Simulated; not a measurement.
Here is a job for the program.
Input:
```yaml
crystal:
  periodic: [false, false, false]
  atoms:
    - {symbol: Si, position_ang: [-1.40329534, -0.53462063, 0.03897477]}
    - {symbol: As, position_ang: [0.72861432, 0.32423351, -0.02335434]}
    - {symbol: H, position_ang: [-1.67313328, -1.31833068, 1.25215617]}
    - {symbol: H, position_ang: [-2.36838393, 0.56910308, 0.00592110]}
    - {symbol: H, position_ang: [-1.70511391, -1.41474898, -1.09857261]}
    - {symbol: H, position_ang: [1.34849332, -1.05104054, 0.06554169]}
basis:
  gaussian:
    orbitals: def2-SVP
hamiltonian:
  xc: {name: SVWN5}
magnetization: {spin_polarized: true, initial_magnetization: 1}
```

**Question.** Estimate the number of basis functions that SVWN5/def2-SVP returns for this input.

**Answer.** 70

**Question.** Estimate the total energy that SVWN5/def2-SVP returns for this input.

**Answer.** -2522.8870 Eh

**Question.** Predict the <S^2> from SVWN5/def2-SVP.

**Answer.** 0.751
